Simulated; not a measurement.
The same redistribution along the group B, Al, Ga.

Computed with an electronic-structure code on PBE0-D4/def2-TZVP structures; ΔE is electronic, products minus reactants. CBS: MP2 limit from def2 TZ/QZ plus the TZ coupled-cluster correction, frozen cores. Functionals use def2-TZVPP. Elements past krypton have def2 core potentials. For Ga, Sn outer-core shells are correlated without core-valence functions, which leaves a few kJ/mol of doubt a bond. Scalar relativity is left out up to krypton. Each species was taken in one conformer, which may not be the lowest.

```
                                                                                   reaction  CCSD(T)/CBS(def2) (kcal/mol)
                       `OB(O)F` + `C[CH](C)[Sn][CH](C)C` → `CC(C)B(O)O` + `C[CH](C)[Sn][F]`                          -0.8
`[OH][Al]([OH])[F]` + `C[CH](C)[Sn][CH](C)C` → `C[CH](C)[Al]([OH])[OH]` + `C[CH](C)[Sn][F]`                          13.9
`[OH][Ga]([OH])[F]` + `C[CH](C)[Sn][CH](C)C` → `C[CH](C)[Ga]([OH])[OH]` + `C[CH](C)[Sn][F]`                             ?
```

(1) Fill in the missing values. (An estimate is asked.)

Largest T1 diagnostic: 0.014, for `[OH][Ga]([OH])[F]`.

Answers

(1) The calculation gave: `[OH][Ga]([OH])[F]` + `C[CH](C)[Sn][CH](C)C` → `C[CH](C)[Ga]([OH])[OH]` + `C[CH](C)[Sn][F]`: -13.9 kcal/mol.

Wall-clock times of runs on species here (6 to 21 atoms): PBE0-D4/def2-TZVPP single point (8 runs), 1.2 to 14 s each on 2 to 4 threads, plus one NVIDIA H100 GPU for 4 of the runs; PBE0-D4/def2-TZVP vibrational analysis (4 runs), 36 s to 3.4 min each on 2 to 4 threads. They ran on AMD EPYC 7R13 or Arm Neoverse V2 (where recorded). Some hosts and some GPUs were shared with other jobs. The program was a development build.
